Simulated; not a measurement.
Stretching the N5–H6 bond in H6InN (SMILES N.[InH3]) (multiplicity 1 held, fragments rigid). Energies count from the point at 1.014 Å.
Geometry at that point (charge 0, multiplicity 1):
```json
[
 {"atom": "In", "x (Å)": "-0.3196", "y (Å)": "-0.0495", "z (Å)": "0.2361"},
 {"atom": "H", "x (Å)": "0.5399", "y (Å)": "-0.8025", "z (Å)": "1.5501"},
 {"atom": "H", "x (Å)": "-0.7235", "y (Å)": "1.6402", "z (Å)": "0.3527"},
 {"atom": "H", "x (Å)": "-1.2110", "y (Å)": "-1.0539", "z (Å)": "-0.8723"},
 {"atom": "N", "x (Å)": "1.6192", "y (Å)": "0.2510", "z (Å)": "-1.1964"},
 {"atom": "H", "x (Å)": "1.3560", "y (Å)": "0.6955", "z (Å)": "-2.0691"},
 {"atom": "H", "x (Å)": "2.0478", "y (Å)": "-0.6421", "z (Å)": "-1.4135"},
 {"atom": "H", "x (Å)": "2.3147", "y (Å)": "0.8332", "z (Å)": "-0.7427"}
]
```

R- and RO- levels are restricted; in cc, def2 and unpolarised 6-31G sets they are followed outwards from rest. Unrestricted levels (U-) break spin symmetry where that is lower. Active spaces are followed from a long bond inwards. Levels need not reach the same state.

Correlated levels freeze the cores. Filled d and f shells under p-block atoms count as core.

Codes used: unnamed code (Gaussian basis) for Hartree–Fock, density functionals and correlated methods.  In def2 rows elements past Kr take small-core potentials, without spin–orbit coupling.

Energies in kcal/mol.

```json
[
 {"R (Å)": "0.811", "R-MP2/def2-TZVPP": "33.0", "U-MP2/def2-TZVPP": "33.0", "U-CCSD/def2-TZVPP": "32.8", "SC-NEVPT2 on CASSCF(2,2)/def2-TZVPP": "34.0", "FIC-MRCISD+Q on CASSCF(2,2)/def2-TZVPP": "32.9"},
 {"R (Å)": "0.913", "R-MP2/def2-TZVPP": "6.3", "U-MP2/def2-TZVPP": "6.3", "U-CCSD/def2-TZVPP": "6.3", "SC-NEVPT2 on CASSCF(2,2)/def2-TZVPP": "6.9", "FIC-MRCISD+Q on CASSCF(2,2)/def2-TZVPP": "6.3"},
 {"R (Å)": "1.014", "R-MP2/def2-TZVPP": "0.0", "U-MP2/def2-TZVPP": "0.0", "U-CCSD/def2-TZVPP": "0.0", "SC-NEVPT2 on CASSCF(2,2)/def2-TZVPP": "0.0", "FIC-MRCISD+Q on CASSCF(2,2)/def2-TZVPP": "0.0"},
 {"R (Å)": "1.116", "R-MP2/def2-TZVPP": "4.6", "U-MP2/def2-TZVPP": "4.6", "U-CCSD/def2-TZVPP": "4.6", "SC-NEVPT2 on CASSCF(2,2)/def2-TZVPP": "4.0", "FIC-MRCISD+Q on CASSCF(2,2)/def2-TZVPP": "4.5"},
 {"R (Å)": "1.217", "R-MP2/def2-TZVPP": "14.7", "U-MP2/def2-TZVPP": "14.7", "U-CCSD/def2-TZVPP": "14.6", "SC-NEVPT2 on CASSCF(2,2)/def2-TZVPP": "13.6", "FIC-MRCISD+Q on CASSCF(2,2)/def2-TZVPP": "14.4"},
 {"R (Å)": "1.369", "R-MP2/def2-TZVPP": "34.4", "U-MP2/def2-TZVPP": "34.4", "U-CCSD/def2-TZVPP": "33.9", "SC-NEVPT2 on CASSCF(2,2)/def2-TZVPP": "32.3", "FIC-MRCISD+Q on CASSCF(2,2)/def2-TZVPP": "33.4"},
 {"R (Å)": "1.521", "R-MP2/def2-TZVPP": "54.9", "U-MP2/def2-TZVPP": "59.8", "U-CCSD/def2-TZVPP": "53.9", "SC-NEVPT2 on CASSCF(2,2)/def2-TZVPP": "51.8", "FIC-MRCISD+Q on CASSCF(2,2)/def2-TZVPP": "52.8"},
 {"R (Å)": "1.775", "R-MP2/def2-TZVPP": "85.9", "U-MP2/def2-TZVPP": "101.8", "U-CCSD/def2-TZVPP": "84.2", "SC-NEVPT2 on CASSCF(2,2)/def2-TZVPP": "80.1", "FIC-MRCISD+Q on CASSCF(2,2)/def2-TZVPP": "80.5"},
 {"R (Å)": "2.028", "R-MP2/def2-TZVPP": "110.2", "U-MP2/def2-TZVPP": "115.9", "U-CCSD/def2-TZVPP": "105.2", "SC-NEVPT2 on CASSCF(2,2)/def2-TZVPP": "99.9", "FIC-MRCISD+Q on CASSCF(2,2)/def2-TZVPP": "99.5"},
 {"R (Å)": "2.333", "R-MP2/def2-TZVPP": "130.5", "U-MP2/def2-TZVPP": "121.4", "U-CCSD/def2-TZVPP": "116.3", "SC-NEVPT2 on CASSCF(2,2)/def2-TZVPP": "113.0", "FIC-MRCISD+Q on CASSCF(2,2)/def2-TZVPP": "112.1"},
 {"R (Å)": "2.738", "R-MP2/def2-TZVPP": "144.6", "U-MP2/def2-TZVPP": "123.4", "U-CCSD/def2-TZVPP": "119.7", "SC-NEVPT2 on CASSCF(2,2)/def2-TZVPP": "119.8", "FIC-MRCISD+Q on CASSCF(2,2)/def2-TZVPP": "118.6"},
 {"R (Å)": "3.245", "R-MP2/def2-TZVPP": "147.2", "U-MP2/def2-TZVPP": "124.0", "U-CCSD/def2-TZVPP": "120.4", "SC-NEVPT2 on CASSCF(2,2)/def2-TZVPP": "122.0", "FIC-MRCISD+Q on CASSCF(2,2)/def2-TZVPP": "120.7"}
]
```

Doubts at one or more of the structures used: a restricted determinant that unrestricted orbitals would lower (R-MP2/def2-TZVPP); a spin-contaminated determinant (U-MP2/def2-TZVPP, U-CCSD/def2-TZVPP); T1 above 0.05 (U-CCSD/def2-TZVPP); the program's own flag: other amplitudes (U-CCSD/def2-TZVPP).

The program is a quantum-chemistry and plane-wave code.
